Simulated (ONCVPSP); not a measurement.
# Debugging a pseudopotential input (Pa (Z = 91), ONCVPSP 4.0.1)

Command:

```bash
oncvpsp.x < Pa.dat > Pa.out
```

Input:

```
# ATOM AND REFERENCE CONFIGURATION
# atsym  z   nc   nv     iexc    psfile
  Pa 91.00   13    5        4      upf
#
#   n    l    f
    1    0    2.00
    2    0    2.00
    2    1    6.00
    3    0    2.00
    3    1    6.00
    3    2   10.00
    4    0    2.00
    4    1    6.00
    4    2   10.00
    4    3   14.00
    5    0    2.00
    5    1    6.00
    5    2   10.00
    5    3    2.00
    6    0    2.00
    6    1    6.00
    6    2    1.00
    7    0   15.00
#
# PSEUDOPOTENTIAL AND OPTIMIZATION
# lmax
    3
#
#   l,   rc,      ep,       ncon, nbas, qcut
    0    2.55    0.00    4    8    5.70
    1    2.60    0.00    4    9    5.80
    2    4.00    0.00    4    9    4.10
    3    1.45    0.00    4    7    6.90
#
# LOCAL POTENTIAL
# lloc, lpopt,  rc(5),   dvloc0
    4    5    1.40    1.00
#
# VANDERBILT-KLEINMAN-BYLANDER PROJECTORs
# l, nproj, debl
    0    2    3.40
    1    3    3.40
    2    1    1.50
    3    2    1.00
#
# MODEL CORE CHARGE
# icmod, fcfact, rcfact
    0    0.00    0.00
#
# LOG DERIVATIVE ANALYSIS
# epsh1, epsh2, depsh
   -3.00    5.00    0.02
#
# OUTPUT GRID
# rlmax, drl
    6.00    0.01
#
# TEST CONFIGURATIONS
# ncnf
    4
# nvcnf
#   n    l    f
    5
    5    3    2.00
    6    0    2.00
    6    1    6.00
    6    2    1.00
    7    0    2.00
#
    5
    5    3    2.00
    6    0    2.00
    6    1    6.00
    6    2    1.00
    7    0    0.00
#
    5
    5    3    2.00
    6    0    2.00
    6    1    6.00
    6    2    0.00
    7    0    0.00
#
    5
    5    3    2.00
    6    0    2.00
    6    1    6.00
    6    2    0.00
    7    0    2.00
#
```

This is an input that runs to its end, with one change: occupation of the last valence shell set to 15.00. The unchanged file is no sound one. Note: ghosts flagged at negative energy: s at -72.3 eV; GHOST(+) flagged for p at 175.4 eV. A true bound ghost makes a file unfit for plane-wave use.

How does the run end?

The program refuses the input: "test_data: reference configuration is negative ion".

```
ONCVPSP  (Optimized Norm-Conservinng Vanderbilt PSeudopotential)
scalar-relativistic version 4.0.1

test_data: reference configuration is negative ion
ERROR: test_data found   1 ERROR; stopping
```
